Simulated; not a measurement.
C4H6F2O can be A, `FC1(F)CCOC1`, or B, `F[C@@H]1CO[C@@H](F)C1`.

Calculated with an electronic-structure code (gas phase, PBE0-D4/def2-TZVP geometries, no zero-point term in ΔE). CCSD(T)/CBS adds triple-zeta CCSD(T) − MP2 to the extrapolated MP2 energy (def2 sets, frozen cores). DFT in def2-TZVPP. B3LYP here is the variant with VWN-RPA as its local correlation; programs differ in this.

Task: Which is lower in electronic energy at CCSD(T)/CBS, and by how much? (An estimate is asked.)

Result: The calculation gave: B, by 2.1 kcal/mol.

Task: Give E(B) − E(A) in kcal/mol with B2PLYP, B3LYP-D4, PBE0-D4, ωB97M-V, CCSD(T)/def2-TZVPP, CCSD(T)/def2-SVP, BLYP-D4. (An estimate is asked.)

Result: the program gave: B2PLYP -2.4, B3LYP-D4 -2.5, PBE0-D4 -2.0, ωB97M-V -1.9, CCSD(T)/def2-TZVPP -2.0, CCSD(T)/def2-SVP -0.6, BLYP-D4 -2.8. None reverses the order clearly.

Task: Does the order hold for the free energy at 298.15 K (harmonic terms from PBE0-D4)? (Best estimate.)

Result: The calculation gave: Yes: G(B) − G(A) = -1.8 kcal/mol. Modes under 60 cm⁻¹, often nearly free rotors, make the harmonic entropy too high.

Largest T1 diagnostic: 0.012.

Leaving LDA and LC-ωPBE aside and taking each functional with its dispersion term where it has one, the values, not all of them listed here, spread over 1.2 kcal/mol, from BLYP-D4 to B97M-V. From BLYP to BHLYP (50 % exact exchange), in def2-TZVPP and without D4, E(B) − E(A) moves by +0.8 kcal/mol.

Wall times of runs on species here (13 atoms): BLYP-D4/def2-TZVPP single point (2 runs), 2.8 to 3.3 s each; B3LYP-D4/def2-TZVPP single point (2 runs), 7 to 8 s each; wB97M-V/def2-TZVPP single point (2 runs), 14 to 16 s each; CCSD(T)/def2-TZVPP single point (2 runs), 11 to 12 min each. They ran on 4 threads of Intel Xeon Platinum 8259CL. The hosts were shared with other jobs. The program was a development build.
